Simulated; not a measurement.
Sr XXV, 14 electrons, occupied as [He] 2s2 2p4 3s2 3p2 4f2 (not the ground configuration). Method: Dirac Kohn-Sham, revPBE, spin-unpolarised, spherical densities, point nucleus; open shells fill j = l - 1/2 first; computed with a radial shooting solver on a logarithmic mesh with Libxc functionals.

Unscreened Slater integrals over Kohn-Sham orbitals (hartree). Large and small components are both included. Empty in this configuration: 3p3/2.

integral            value
F0(4f5/2,4f5/2)    1.3578
F2(4f5/2,4f5/2)   0.74817
F4(4f5/2,4f5/2)   0.49632
F0(4f5/2,3p1/2)    1.6080
G2(4f5/2,3p1/2)   0.57309
F0(4f5/2,3s1/2)    1.5969
G3(4f5/2,3s1/2)   0.48983
F0(4f5/2,2p3/2)    1.7036
F2(4f5/2,2p3/2)   0.18712
G2(4f5/2,2p3/2)  0.038880
G4(4f5/2,2p3/2)  0.025199
F0(4f5/2,3p3/2)    1.6035
F2(4f5/2,3p3/2)   0.71263
G2(4f5/2,3p3/2)   0.58335
G4(4f5/2,3p3/2)   0.39396
F0(3p1/2,3p1/2)    2.2863
F0(3p1/2,3s1/2)    2.2292
G1(3p1/2,3s1/2)    1.4286
F0(3p1/2,2p3/2)    3.0167
G2(3p1/2,2p3/2)   0.32665
F0(3p1/2,3p3/2)    2.2686
G2(3p1/2,3p3/2)    1.1385
F0(3s1/2,3s1/2)    2.1829
F0(3s1/2,2p3/2)    2.8599
G1(3s1/2,2p3/2)   0.28992
F0(3s1/2,3p3/2)    2.2134
G1(3s1/2,3p3/2)    1.4325
F0(2p3/2,2p3/2)    6.2462
F2(2p3/2,2p3/2)    2.9826
F0(2p3/2,3p3/2)    2.9775
F2(2p3/2,3p3/2)   0.75636
G0(2p3/2,3p3/2)   0.29846
G2(2p3/2,3p3/2)   0.32886
F0(3p3/2,3p3/2)    2.2514
F2(3p3/2,3p3/2)    1.1342

Timing: the calculation behind this took 0.08 s of wall time on one thread (processor not recorded).
